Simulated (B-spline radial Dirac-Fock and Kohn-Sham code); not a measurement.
## Levels of muonic ²⁶⁶Lr

Nucleus: ²⁶⁶Lr, Fermi distribution (skin thickness 2.3 fm), rms radius 5.9465 fm (empirical formula).

Calculated with a radial finite-basis atomic code, using the Dirac equation of a negative muon with reduced mass in the field of a spherical finite nucleus, with the Uehling potential to all orders; nuclear polarisation, deformation, hyperfine structure, self-energy, higher-order vacuum polarisation, relativistic recoil and electron screening are left out. For strongly deformed nuclei the low levels mix with nuclear rotations, which this model lacks.

| level | binding (keV) | point nucleus, no QED (keV) | vacuum polarisation (keV) | ⟨r⟩ (fm) |
| --- | --- | --- | --- | --- |
| 1s1/2 | 14140 | 35950 | 85.512 | 7.6 |
| 2s1/2 | 5228 | 9407 | 28.702 | 20.9 |
| 2p1/2 | 7307 | 9407 | 49.529 | 12.9 |
| 2p3/2 | 7017 | 7742 | 46.059 | 13.5 |
| 3s1/2 | 2641 | 3981 | 11.937 | 41.7 |
| 3p1/2 | 3294 | 3981 | 17.369 | 31.2 |
| 3p3/2 | 3222 | 3484 | 16.664 | 32.0 |
| 3d3/2 | 3476 | 3484 | 19.428 | 24.4 |
| 3d5/2 | 3375 | 3368 | 17.830 | 25.5 |

Q: By how much does the finite nuclear size lower the 1s binding energy?

A: By 21900 keV, 60.91 % of the point-nucleus value (point value plus vacuum polarisation less the binding energy). The 1s orbit has ⟨r⟩ = 7.6 fm.
